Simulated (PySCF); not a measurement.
The aim was a calculation of F3OSi, charge -1, singlet, at a GFN2-xTB geometry (a state made from the parent by changing its charge) with PySCF with MP2/3-21G.

Here is a job for PySCF.
```python
from pyscf import gto, scf, mp

mol = gto.Mole()
mol.atom = '''
O     0.86236961   -0.09325861    0.10681187
Si    0.18845408   -0.02037985    0.02334165
F    -0.41733793    1.45603699   -0.31194062
F    -0.81254396   -0.40873416    1.25069193
F    -0.56197481   -0.85352738   -1.16068814
'''
mol.basis = '3-21g'
mol.charge = -1
mol.spin = 0
mol.verbose = 4
mol.build()

mf = scf.RHF(mol)
mf.kernel()

pt = mp.MP2(mf)
pt.kernel()
print('E(MP2) = %.10f' % pt.e_tot)
mf.analyze()
```

Output, abridged:

```
PySCF version 2.14.0

[INPUT] verbose = 4
[INPUT] num. atoms = 5
[INPUT] num. electrons = 50
[INPUT] charge = -1
[INPUT] spin (= nelec alpha-beta = 2S) = 0
[INPUT] symmetry False subgroup None
[INPUT] Mole.unit = angstrom
[INPUT] Symbol           X                Y                Z      unit          X                Y                Z       unit  Magmom
[...]
nuclear repulsion = 317.299769227655
number of shells = 27
number of NR pGTOs = 87
number of NR cGTOs = 49
basis = 3-21g
ecp = {}

******** <class 'pyscf.scf.hf.RHF'> ********
method = RHF
initial guess = minao
damping factor = 0
level_shift factor = 0
DIIS = <class 'pyscf.scf.diis.CDIIS'>
diis_start_cycle = 1
diis_space = 8
diis_damp = 0
SCF conv_tol = 1e-09
SCF conv_tol_grad = None
SCF max_cycles = 50
direct_scf = True
direct_scf_tol = 1e-13
Set gradient conv threshold to 3.16228e-05
Initial guess from minao.
init E= -660.905491259152
[...]
cycle= 1 E= -653.188898784896  delta_E= 7.72  |g|= 1.08  |ddm|= 4.35
[...]
cycle= 2 E= -653.318922195581  delta_E= -0.13  |g|= 0.441  |ddm|= 1.25
[...]
cycle= 3 E= -653.343576610236  delta_E= -0.0247  |g|= 0.0508  |ddm|= 0.306
[...]
cycle= 4 E= -653.345217718261  delta_E= -0.00164  |g|= 0.0218  |ddm|= 0.262
[...]
cycle= 5 E= -653.345965000742  delta_E= -0.000747  |g|= 0.0134  |ddm|= 0.216
[...]
cycle= 6 E= -653.346392182593  delta_E= -0.000427  |g|= 0.00913  |ddm|= 0.181
[...]
cycle= 7 E= -653.346804914652  delta_E= -0.000413  |g|= 0.0034  |ddm|= 0.317
[...]
cycle= 8 E= -653.346859303068  delta_E= -5.44e-05  |g|= 0.000419  |ddm|= 0.16
[...]
cycle= 9 E= -653.346859488508  delta_E= -1.85e-07  |g|= 0.000143  |ddm|= 0.00572
[...]
cycle= 10 E= -653.346859500691  delta_E= -1.22e-08  |g|= 2.4e-05  |ddm|= 0.00146
[...]
cycle= 11 E= -653.346859501615  delta_E= -9.23e-10  |g|= 6.88e-06  |ddm|= 0.000544
[...]
Extra cycle  E= -653.346859501645  delta_E= -3.02e-11  |g|= 2.96e-06  |ddm|= 3.29e-05
converged SCF energy = -653.346859501645

******** <class 'pyscf.mp.mp2.RMP2'> ********
nocc = 25, nmo = 49
E(RMP2) = -653.860673363199  E_corr = -0.51381386155394
E(SCS-RMP2) = -653.841107748457  E_corr = -0.494248246811788
E_corr(same-spin) = -0.141148138907239
E_corr(oppo-spin) = -0.372665722646702
E(MP2) = -653.8606733632
**** SCF Summaries ****
Total Energy =                        -653.346859501644758
Nuclear Repulsion Energy =             317.299769227654735
One-electron Energy =                -1546.667615287286253
Two-electron Energy =                  576.020986557986816
Two-electron Coulomb Energy =          636.416803701921140
DFT Exchange-Correlation Energy =      -60.395817143934323
HOMO-LUMO gap [eV] =                     9.478369211062326
**** MO energy ****
[...]
 ** Mulliken pop on meta-lowdin orthogonal AOs  **
 ** Mulliken pop  **
 ** Mulliken atomic charges  **
charge of    0O =     -0.73803
charge of    1Si =      1.53135
charge of    2F =     -0.59778
charge of    3F =     -0.59778
charge of    4F =     -0.59778

WARN: System has nonzero charge -1; the dipole moment is origin-dependent.
Location of origin: [0. 0. 0.]

Dipole moment(X, Y, Z, Debye):  2.78655, -0.30134,  0.34514
```

**Question.** Diagnose this run.

**Answer.** Atom 1 was placed far too close to atom 2. The run ends without an error, but with the wrong result: -653.86067 Eh against -659.34137 Eh for the correct input (5.48 Eh). Signs: nuclear repulsion 317.30 Eh in place of 255.96 Eh; MP2 correlation energy -0.5138 Eh in place of -0.5288 Eh. Mend: move it back to a bonding distance.
```diff
 mol.atom = '''
-O     0.86236961   -0.09325861    0.10681187
-Si    0.18845408   -0.02037985    0.02334165
-F    -0.41733793    1.45603699   -0.31194062
-F    -0.81254396   -0.40873416    1.25069193
-F    -0.56197481   -0.85352738   -1.16068814
+    O     1.686044   -0.182333    0.208831
+    Si    0.188454   -0.020380    0.023342
+    F    -0.417338    1.456037   -0.311941
+    F    -0.812544   -0.408734    1.250692
+    F    -0.561975   -0.853527   -1.160688
 '''
```
